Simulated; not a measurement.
Calculated with an electronic-structure code (gas phase, PBE0-D4/def2-TZVP geometries, no zero-point term in ΔE). CCSD(T)/CBS adds triple-zeta CCSD(T) − MP2 to the extrapolated MP2 energy (def2 sets, frozen cores). This one scheme is used for every species. DFT in def2-TZVPP. Each species was taken in one conformer, which may not be the lowest.

Consider the redistribution: `C[CH2][Al]([OH])[OH]` + `[CH3][AlH][BH]S` → `[OH][Al]([OH])[SH]` + `CC[BH][AlH][CH3]`.

Is it downhill or uphill in electronic energy at CCSD(T)/CBS, and by how much? (Best estimate.)

The program gave: Downhill: ΔE = -4.1 kJ/mol.

What do these levels give: PBE0-D4, PBE, r2SCAN, CCSD(T)/def2-TZVPP, HF/def2-QZVPP, HF/CBS(def2)? (An estimate is asked.)

Computed: PBE0-D4 0.1, PBE 8.0, r2SCAN 0.2, CCSD(T)/def2-TZVPP -2.4, HF/def2-QZVPP -19.0, HF/CBS(def2) -19.0 kJ/mol.

Largest T1 diagnostic among the species: 0.014.

In def2-TZVPP, CCSD(T) changes the Hartree–Fock value by +16.6 kJ/mol (the triples alone add +3.7 kJ/mol) and MP2 changes it by +15.8 kJ/mol. From PBE to PBE0 (25 % exact exchange), in def2-TZVPP and without D4, ΔE moves by −7.2 kJ/mol.

Wall-clock times of runs on species here (7 to 15 atoms): PBE0-D4/def2-TZVPP single point (4 runs), 2.7 to 6.5 s each; PBE0-D4/def2-TZVP vibrational analysis (2 runs), 1.9 to 2.7 min each. They ran on 2 to 4 threads of AMD EPYC 9R14 or Arm Neoverse V1 (where recorded). Some hosts were shared, and the program was a development build.
